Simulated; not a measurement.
def2 core potentials replace the inner electrons of Sn.

Cartesian coordinates (Å):
```xyz
60

Sn     2.0923    -0.0221    -0.0704
Sn     0.4390     2.7954     0.3767
Sn    -2.8092     2.8333    -0.1522
Sn    -4.4744     0.0138     0.1780
Sn    -2.8537    -2.8128    -0.2740
Sn     0.3961    -2.8353     0.2617
O      1.3214     1.2680     1.4648
O     -1.3680     2.8690     1.4214
O     -3.6721     1.5565     1.3258
O     -3.7018    -1.5915     1.2593
O     -1.4122    -2.9289     1.2958
O      1.3534    -1.3885     1.4158
Sn     0.6805    -0.0904     2.9922
Sn    -2.2592     1.6421     2.9490
Sn    -2.2908    -1.7673     2.8782
O     -1.2699    -0.0582     2.1268
O     -0.3860     1.4947     4.0043
O     -3.1831    -0.0746     3.8728
O     -0.3934    -1.7256     3.9031
O      1.2990     1.5887    -1.1591
O     -1.0038     2.9160    -1.1891
O     -3.7459     1.3686    -1.3016
O     -3.7629    -1.2828    -1.3602
O     -1.0537    -2.8858    -1.3146
O      1.2373    -1.5601    -1.2127
Sn    -0.1200     1.7497    -2.7672
Sn    -3.0928     0.0760    -2.8939
Sn    -0.1553    -1.6587    -2.8385
O     -1.1519     0.0411    -2.0216
O     -2.0185     1.7126    -3.7961
O     -2.0379    -1.5231    -3.8840
O      0.7537     0.0579    -3.7828
H      1.2886     4.2654     0.5772
H     -3.6458     4.3175    -0.2863
H     -6.1810     0.0264     0.2693
H     -3.7174    -4.2752    -0.4652
H      1.2227    -4.3264     0.3913
H      2.0700    -0.1137     4.0009
H     -2.9912     2.8600     3.9125
H     -3.0395    -3.0120     3.7927
H     -0.0174     2.1424     4.6353
H     -3.9157    -0.0796     4.5181
H     -0.0920    -2.3068     4.6276
H      0.6214     2.9946    -3.6892
H     -4.4866     0.1064    -3.8951
H      0.5707    -2.8761    -3.8074
H     -2.3102     2.2855    -4.5308
H     -2.3836    -2.1342    -4.5630
H      1.5693     0.0581    -4.3198
C      4.2082    -0.0007    -0.1795
C      4.9490    -0.9719     0.5202
C      6.3505    -0.9420     0.4422
C      6.9941     0.0439    -0.3238
C      6.2441     1.0091    -1.0155
C      4.8417     0.9940    -0.9484
H      4.4497    -1.7441     1.1255
H      6.9427    -1.6945     0.9843
H      8.0926     0.0613    -0.3805
H      6.7532     1.7812    -1.6117
H      4.2556     1.7534    -1.4886
```
Charge +2, spin multiplicity 1.

Question: Predict the total energy, vertical electron affinity (Delta-SCF), HOMO–LUMO gap, HOMO and LUMO from PBE-D3(BJ)/def2-SVP run with an electronic-structure code.

Answer: 
```yaml
total_energy: -4315.2065 Ha
vertical electron affinity (Delta-SCF): 6.70 eV
HOMO–LUMO gap: 2.68 eV
HOMO: -10.81 eV
LUMO: -8.13 eV
```
